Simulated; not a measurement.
Ideal-gas functions of CH3ClSeSi, SMILES `Cl[SiH]1C[Se]1` at 600 K and 1 bar, from a frequency run at PBE0-D4/def2-TZVP.

Molar mass 157.53 g/mol, point group C1 (symmetry number 1), electronic degeneracy 1, moments of inertia 71.541, 372.472, 403.166 u Å². Harmonic wavenumbers (cm⁻¹, unscaled): 144, 201, 413, 465, 556, 609, 741, 791, 830, 903, 983, 1404, 2283, 3137, 3227.

Use S(trans) = R[1.5 ln M + 2.5 ln T − 1.1517]; rotational temperatures θ = 24.2544 K / I; S(rot) = R[ln(√π/σ · √(T³/θAθBθC)) + 1.5]; for each mode x = 1.438777 ν̃/T, S = R[x/(eˣ − 1) − ln(1 − e⁻ˣ)] and H = RT x/(eˣ − 1); 1 cm⁻¹ = 0.0119627 kJ/mol; R = 8.31446 J/(mol·K).

Question: By hand: the entropy, in J/(mol·K).

Answer: Translation 186.5. Rotation: θ = 0.339, 0.0651, 0.0602 K, giving 124.5. Vibration, mode by mode: 17.20, 14.46, 8.73, 7.83, 6.51, 5.87, 4.55, 4.14, 3.84, 3.35, 2.88, 1.29, 0.23, 0.04, 0.03, in all 80.9. Electronic 0.0. Sum 391.9 J/(mol·K).

Question: By hand: H − E and G − E in kJ/mol, counted from the electronic energy.

Answer: Zero-point energy ½ × 16687 × 0.0119627 = 99.8; thermal vibration 26.7; translation, rotation and pV give 4 RT = 20.0. H − E = 146.5 kJ/mol, and G − E = 146.5 − 600 × 391.9/1000 = -88.6 kJ/mol.

Vibration gives 21 % of the entropy, 17.2 J/(mol·K) of it from the mode under 150 cm⁻¹: soft modes count most, and the harmonic formula is weakest for them. The sum counts one conformer and one mirror image; others add a mixing term.

Wall-clock times of runs on this molecule (7 atoms): PBE0-D4/def2-TZVP relaxation, 43 s; PBE0-D4/def2-TZVP vibrational analysis, 3 min. They ran on 2 threads of Arm Neoverse V1. The hosts were shared with other jobs. The program was a development build.
